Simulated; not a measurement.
**Ligand exchange: Cd(CH3)2 + C2H7AlS → Cd(CH3)(SH) + C3H9Al**

Species: Cd(CH3)2 (dimethylcadmium), singlet; C2H7AlS `C[CH2][AlH][SH]`, singlet; Cd(CH3)(SH), singlet; C3H9Al `C[CH2][AlH][CH3]`, singlet. The partners trade CH3 for SH: Cd–CH3 and Al–SH bonds give way to Cd–SH and Al–CH3.

Shapes, held fixed at every level: PBE0-D4/def2-TZVP. Flexible molecules stand in one conformer, not always the lowest. Programs: an electronic-structure code. Electronic energies: no zero-point or thermal term.

```
              level                   kind  ΔE (kJ/mol)  less CCSD(T)/def2-TZVPP
        HF/def2-SVP           Hartree–Fock        -10.0                    -24.1
      HF/def2-TZVPP           Hartree–Fock         -8.7                    -22.8
BHLYP-D4/def2-TZVPP          global hybrid         +1.9                    -12.2
 PBE0-D4/def2-TZVPP          global hybrid         +7.0                     -7.1
  B2PLYP/def2-TZVPP          double hybrid         +8.3                     -5.8
       MP2/def2-SVP    perturbation theory        +12.2                     -1.9
      CCSD/def2-SVP  coupled cluster or CI         +7.8                     -6.3
 CCSD(T)/def2-TZVPP  coupled cluster or CI        +14.1                      0.0
```

The highest level, CCSD(T)/def2-TZVPP, gives ΔE = +14.1 kJ/mol; the levels span -10.0 to +14.1. They disagree on the sign: 6 of 8 are positive. The column of differences is taken from that level and isn't an error. No measured value is set beside it here. For atoms past krypton def2 sets carry core potentials with scalar relativity. Outer-core shells of Cd are correlated, in sets that cover them unevenly.

Time and hardware: 22 timed runs behind this (inputs of 7 to 13 atoms) took 1.2 s to 6.4 min of wall time each (median 8 s), on 2 to 4 threads of Intel Xeon at 2.8 GHz (where recorded). Among them: PBE0-D4/def2-TZVPP single point (4 runs, 7 to 13 atoms), 1.2 to 8.5 s each; PBE0-D4/def2-TZVP vibrational analysis (2 runs, 11 to 13 atoms), 2 to 6.4 min each. Each time covers all that its run computed. Some hosts were shared, so the times are rough. The program was a development build.
